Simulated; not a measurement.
Rn LVII, configuration [Ar] 3d10 4s2.

Calculated with a radial shooting solver on a logarithmic mesh with Libxc functionals: Dirac Kohn-Sham, LB94 model potential, spin-unpolarised, spherical densities, finite nucleus; Fermi nuclear charge, rms radius 5.6915 fm.

Energy parts (Ry):
| part | energy |
|---|---|
| kinetic | 50846.3470 |
| electron-nucleus | -99558.6521 |
| Hartree | 7125.5417 |
(The LB94 potential has no energy functional, so no total or exchange-correlation energy is given.)

Orbitals (lengths in bohr, moments of r in powers of bohr; r(90%) holds 90 % of the orbital's charge):
| orbital | occ. | eigenvalue (Ry) | <r^2> | <1/r> | r(90%) | <r> |
|---|---|---|---|---|---|---|
| 1s1/2 | 2 | -7495.202 | 0.0003145 | 109.3 | 0.0276 | 0.01503 |
| 2s1/2 | 2 | -1559.529 | 0.004661 | 27.33 | 0.0980 | 0.06230 |
| 2p1/2 | 2 | -1512.493 | 0.003245 | 27.33 | 0.0853 | 0.05078 |
| 2p3/2 | 4 | -1307.816 | 0.004406 | 21.17 | 0.0977 | 0.06016 |
| 3s1/2 | 2 | -551.0090 | 0.02923 | 10.18 | 0.235 | 0.1596 |
| 3p1/2 | 2 | -529.8618 | 0.02628 | 10.11 | 0.226 | 0.1500 |
| 3p3/2 | 4 | -481.7293 | 0.03189 | 8.490 | 0.247 | 0.1659 |
| 3d3/2 | 4 | -447.8974 | 0.02389 | 8.384 | 0.221 | 0.1431 |
| 3d5/2 | 6 | -437.6097 | 0.02538 | 8.036 | 0.227 | 0.1479 |
| 4s1/2 | 2 | -274.1473 | 0.1112 | 5.012 | 0.445 | 0.3140 |

The highest occupied level is 4s1/2 at -3730.0 eV. The density falls to 0.001 e/bohr^3 at r = 0.76 bohr.

Cost: the run behind this took 0.14 s of wall time on one thread (processor not recorded).
